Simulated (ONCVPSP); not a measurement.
# Cutoff test, americium, ONCV

```json
{
 "Element": "americium (Am)",
 "Generator": "ONCVPSP 4.0.1",
 "Type": "optimised norm-conserving Vanderbilt (ONCV)",
 "Functional": "PBEsol",
 "Relativity": "scalar-relativistic",
 "Frozen core": "[Xe] 4f14 5d10 5f7",
 "Valence charge": "10",
 "Reference configuration": "6s2 6p6 7s2",
 "Partial waves": "6s+7s: rc 2.00 bohr, ncon 5, nbas 10, qcut 5.7 1/bohr, 2 projectors; 6p: rc 2.60 bohr, ncon 4, nbas 8, qcut 4.9 1/bohr, 2 projectors, debl 0.7 Ha; d scattering state at 0.14 Ha: rc 2.10 bohr, ncon 4, nbas 8, qcut 3.9 1/bohr, 2 projectors, debl 0.8 Ha",
 "Local potential": "polynomial inside 2.00 bohr (lpopt 5, dvloc0 0 Ha)",
 "Core correction": "Teter function, fcfact 5.5, rcfact 1.35"
}
```

In the p channel the program set the typed energies aside and used -0.841, 0.250 Ha. In the d channel the program set the typed energies aside and used 0.050, 0.850 Ha.

Problem. For each optimised wave give the share of its norm inside rc, the residual kinetic energy above qcut (Ha) and the cutoffs (Ha) for errors of 10, 1, 0.1 and 0.01 mHa per electron.

Solution.

```tsv
wave	norm inside rc	residual KE	10 mHa	1 mHa	0.1 mHa	0.01 mHa
6s	0.909	1.0e-04	10.9	13.7	17.3	68.1
7s	0.045	2.8e-05	8.4	12.2	14.9	22.2
6p	0.914	1.8e-06	4.0	5.2	8.0	10.6
p projector 2	0.148	1.0e-05	3.6	5.3	9.8	12.2
d projector 1	0.339	2.4e-04	3.9	5.5	16.7	48.2
d projector 2	0.210	3.7e-04	4.4	5.9	42.9	69.1
```

The occupied waves need 14 Ha and 17 Ha for 1 and 0.1 mHa. Note: no bound ghost flagged; GHOST(+) flagged for s at 125.1 eV. Its largest configuration-test error is -650 meV.

Cost: the ONCVPSP run behind this took 5.9 s of wall time on one thread (processor not recorded).
